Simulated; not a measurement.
Reactions of C$_{3}$H$_{8}$AlCl, SMILES `[CH3][AlH][CH2]CCl`.

Calculated with an electronic-structure code (gas phase, PBE0-D4/def2-TZVP geometries, no zero-point term in ΔE). CCSD(T)/CBS adds triple-zeta CCSD(T) − MP2 to the extrapolated MP2 energy (def2 sets, frozen cores). This one scheme is used for every species. Functionals use def2-TZVPP. B3LYP here is the variant with VWN-RPA as its local correlation; programs differ in this. One conformer a species, not always the lowest.

| reaction | HF/CBS(def2) (eV) | B3LYP-D4 (eV) | CCSD/CBS(def2) (eV) | PBE-D4 (eV) |
| --- | --- | --- | --- | --- |
| `[CH3][AlH][CH2]CCl` + SiH₄ → `[SiH3][AlH][CH2]CCl` + CH₄ | -0.03 | -0.11 | -0.09 | -0.22 |
| `[CH3][AlH][CH2]CCl` + `CBO` → `OBCCCl` + `[CH3][AlH][CH3]` | -0.04 | 0.00 | -0.02 | 0.01 |
| `[CH3][AlH][CH2]CCl` + `BO` → `B[O][AlH][CH3]` + `CCCl` | -1.83 | -1.61 | -1.62 | -1.45 |
| `[CH3][AlH][CH2]CCl` + `CO[SiH2]OC` → `CO[SiH2][AlH][CH3]` + `COCCCl` | 2.06 | 1.96 | 2.01 | 1.75 |
| `[CH3][AlH][CH2]CCl` → `C[CH]([AlH2])CCl` | 0.56 | 0.56 | 0.56 | 0.57 |
| `[CH3][AlH][CH2]CCl` + `[SiH3]C[O][AlH][SiH3]` → `[CH3][AlH][O]C[SiH3]` + `[SiH3][AlH][CH2]CCl` | -0.05 | -0.01 | -0.02 | -0.01 |
| `[CH3][AlH][CH2]CCl` + `[NH2][AlH2]` → `[CH3][AlH][NH][AlH2]` + `CCCl` | -1.23 | -1.13 | -1.14 | -1.04 |

(1) Give the CCSD(T)/CBS values in the same order. (Best estimate.)

Largest T1 diagnostic: 0.014, for `[SiH3]C[O][AlH][SiH3]`.

Results:

(1) The program gave: -0.10, -0.02, -1.58, 2.00, 0.56, -0.02, -1.13 eV.

Wall times of runs on species here (5 to 14 atoms): PBE-D4/def2-TZVPP single point (18 runs), 0.3 to 4.3 s each; B3LYP-D4/def2-TZVPP single point (18 runs), 0.4 to 8 s each; PBE0-D4/def2-TZVP relaxation (18 runs), 0.85 s to 1.9 min each; CCSD(T)/def2-TZVPP single point (18 runs), 0.55 s to 18 min each. They ran on 2 to 4 threads of various Arm Neoverse and Intel Xeon processors (where recorded). Some hosts were shared with other jobs. The program was a development build.
